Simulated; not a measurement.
`N#[C][GeH]([Cl])[Cl]` → `[Cl][Ge][Cl]` + `C#N` at 500 K and 1 bar (germylene formation by 1,1-elimination).

Isolated molecules relaxed with PBE0-D4/def2-TZVP; ΔE leaves out vibrations. CCSD(T)/CBS is the MP2 limit (def2-TZVPP, def2-QZVPP) plus CCSD(T) − MP2 in def2-TZVPP, frozen cores. This one scheme is used for every species. For Ge outer-core shells are correlated without core-valence functions, which leaves a few kJ/mol of doubt a bond. Scalar relativity is left out up to krypton.

| species | CCSD(T)/CBS energy (Eh) | H − E (kJ/mol) | S (J/(mol·K)) |
| --- | --- | --- | --- |
| `N#[C][GeH]([Cl])[Cl]` | -3089.08561 | 90.9 | 406.0 |
| `[Cl][Ge][Cl]` | -2995.74627 | 30.1 | 323.9 |
| `C#N` | -93.32098 | 60.1 | 220.8 |

H − E and S are ideal-gas, rigid-rotor, harmonic terms from PBE0-D4/def2-TZVP. 1 Eh = 2625.50 kJ/mol, R = 8.31446 J/(mol·K).

Question: By hand: ΔE, ΔH, ΔS and ΔG.

Answer: ΔE = (-2995.74627) + (-93.32098) − (-3089.08561) = 0.01836 Eh = 48.2 kJ/mol. Δ(H − E) = 30.1 + 60.1 − 90.9 = -0.7, so ΔH = 47.5 kJ/mol. ΔS = 323.9 + 220.8 − 406.0 = 138.7 J/(mol·K). ΔG = 47.5 − 500 × (138.7)/1000 = -21.8 kJ/mol.

Question: By hand: the equilibrium constant, and the temperature at which ΔG would vanish if ΔH and ΔS stayed fixed.

Answer: log₁₀ K = −ΔG/(RT ln 10) = 2.3. ΔG = 0 at ΔH/ΔS = 342 K.

The number of gas molecules changes by +1, which sets the sign of ΔS. A doubt of 5 kJ/mol in ΔE shifts log₁₀ K by 0.5 here. These are equilibria of isolated gas molecules and say nothing of rates. Largest T1 diagnostic: 0.014 (customary marks: 0.02 for closed shells, 0.045 for open ones).

Wall-clock times of runs on species here (3 to 6 atoms): PBE0-D4/def2-TZVPP single point (3 runs), 0.3 to 1.1 s each on 2 to 4 threads; MP2/def2-QZVPP single point, 6 s on 4 threads; PBE0-D4/def2-TZVP relaxation (3 runs), 1.3 to 7.5 s each on 2 to 4 threads; CCSD(T)/def2-QZVPP single point (2 runs), 3.6 to 16 s each on 2 to 4 threads. They ran on AMD EPYC 9R45 or Arm Neoverse V1 (where recorded). Some hosts were shared, so the times are rough. The program was a development build.
